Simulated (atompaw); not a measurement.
# PBE PAW (atompaw) dataset for radium (Ra), scalar-relativistic all-electron reference.

Ra (Z = 88), PAW, made with atompaw 4.2.0.5 (PBE, scalar-relativistic). Core [Rn], reference 6d0 7s2 7p0. Waves: 7s (bound): rc 3.00 bohr; 7s channel at 0.3 Ry: rc 3.00 bohr; 7p (bound, empty): rc 3.00 bohr; 7p channel at 4.75 Ry: rc 3.00 bohr; 6d (bound, empty): rc 3.00 bohr; 6d channel at 3.95 Ry: rc 3.00 bohr. Local part: troulliermartins scheme with l = 3 at 0 Ry, radius 2.00 bohr. Core correction: smooth core density matched at 1.75 bohr. Augmentation charge: sinc compensation charge, radius 2.25 bohr; PAW radius 3.00 bohr; waves and projectors: custom polynom gramschmidtortho.

All-electron outer shells of the reference configuration (PBE, scalar-relativistic, ld1.x):

```json
{"shell": "6s", "level (eV)": "-34.97", "outermost node (bohr)": "0.86", "outermost maximum (bohr)": "1.53"}
{"shell": "6p", "level (eV)": "-16.58", "outermost node (bohr)": "0.98", "outermost maximum (bohr)": "1.84"}
{"shell": "7s", "level (eV)": "-3.28", "outermost node (bohr)": "2.00", "outermost maximum (bohr)": "4.10"}
{"shell": "6d", "level (eV)": "-1.31", "outermost node (bohr)": "1.22", "outermost maximum (bohr)": "3.03"}
{"shell": "7p", "level (eV)": "-1.01", "outermost node (bohr)": "2.56", "outermost maximum (bohr)": "5.74"}
```

(1) Estimate the cutoffs (Ry, on a coarse ladder) from which the occupation-weighted sum of valence levels, in a spherical-Bessel basis at the reference potential, stays within 10 and 1 mRy of its value at 400 Ry.

(2) What does a ghost test show?

(3) Is the overlap operator S = 1 + Σ q|β⟩⟨β| positive definite (Bessel basis up to 400 Ry)?

## Answers

(1) 6 Ry and 6 Ry.

(2) Ghost states, extra bound levels that the all-electron valence spectrum of the same l lacks: s at -80.9 eV, s at -35.8 eV, p at -17.7 eV. A true bound ghost makes a file unfit for plane-wave use.

(3) Yes: its lowest eigenvalue is 0.40 (s channel).

The atompaw run behind this took 14 s on one thread (processor not recorded).
